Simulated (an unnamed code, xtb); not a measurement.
## Two isomers of C5H4BNS

We compare I, `N#CB1C=CC=C1S`, a singlet, with II, `N#CC1=CB(S)C=C1`, a singlet. Both are isolated molecules in the gas phase, relaxed with r2SCAN-D4/def2-SVP; the shapes shown needn't be the lowest conformers.

I (Å):

```
atom    x (Å)    y (Å)    z (Å)
   C   0.6716  -1.0026  -2.8987
   C   1.9169  -0.8727  -0.3985
   C   1.6209  -0.0580   0.6648
   C   0.4864   0.8701   0.4405
   C  -0.0104   0.6879  -0.8119
   B   0.9002  -0.4861  -1.4732
   N   0.4397  -1.3461  -3.9905
   S  -1.3290   1.5181  -1.5595
   H   2.7208  -1.6089  -0.3930
   H   2.1586  -0.0642   1.6217
   H   0.1352   1.5778   1.1958
   H  -1.2730   0.8630  -2.7436
```

II (Å):

```tsv
atom	x (Å)	y (Å)	z (Å)
C	-2.9230	0.9196	-0.0588
C	-1.8779	-0.0290	-0.2421
C	-1.0399	-0.1090	-1.3124
C	-0.5542	-1.8816	0.4084
C	-1.5833	-1.0948	0.7892
B	-0.0897	-1.3317	-0.9913
N	-3.7854	1.6871	0.1129
S	1.2104	-1.8840	-2.0724
H	-1.0899	0.5710	-2.1645
H	1.6580	-2.9100	-1.3114
H	-0.1808	-2.7129	1.0104
H	-2.1688	-1.1675	1.7116
```

Quicker runs give these differences E(II) − E(I): GFN2-xTB −1.061 eV; HF/STO-3G −0.773 eV (at GFN2-xTB geometries); r2SCAN-D4/def2-SVP//GFN2-xTB −0.875 eV.

Question: Estimate E(II) − E(I) at the level CCSD(T)/def2-SVP + ΔMP2/def2-TZVPP.

Answer: Calculated at CCSD(T)/def2-SVP + ΔMP2/def2-TZVPP: E(II) − E(I) = −0.836 eV, so structure II lies lower.

Level by level:

| level | geometry | E(II) − E(I) (eV) | departure from the last row (eV) | job, with rough time for the two |
| --- | --- | --- | --- | --- |
| GFN2-xTB | GFN2-xTB | −1.061 | −0.226 | optimisation |
| HF/STO-3G | GFN2-xTB | −0.773 | +0.063 | single point, 1.7 s |
| r2SCAN-D4/def2-SVP//GFN2-xTB | GFN2-xTB | −0.875 | −0.039 | single point, 13 s |
| r2SCAN-D4/def2-SVP | r2SCAN-D4/def2-SVP | −0.866 | −0.031 | optimisation, 2.2 min |
| HF/def2-SVP | r2SCAN-D4/def2-SVP | −0.915 | −0.079 | part of the CCSD(T) run |
| MP2/def2-SVP | r2SCAN-D4/def2-SVP | −0.986 | −0.150 | part of the CCSD(T) run |
| CCSD(T)/def2-SVP | r2SCAN-D4/def2-SVP | −0.989 | −0.154 | single point |
| CCSD(T)/def2-SVP + ΔMP2/def2-TZVPP | r2SCAN-D4/def2-SVP | −0.836 |  | single point, 4.6 min |

As drawn, II has 1 C–C, 1 B–S in place of 1 C–B, 1 C–S.

None of the levels shown reverses the order. The largest departure from CCSD(T)/def2-SVP + ΔMP2/def2-TZVPP is that of GFN2-xTB, 0.226 eV. The last row adds to CCSD(T) the change of the MP2 difference between the two basis sets, here +0.154 eV, a large step that makes the value less sure.

With thermal terms from frequencies at re-optimised GFN2-xTB minima (ideal gas, soft modes damped towards free rotors, one conformer each, 298.15 K, 1 atm): on the last row, ΔE + ΔZPE = −0.799, ΔH = −0.811, ΔG = −0.786 eV.

The correlated steps freeze 12 core orbitals. Codes used: unnamed code, xtb 6.7.1; the last row on 2 threads of AMD EPYC (Zen 3) on a shared host.
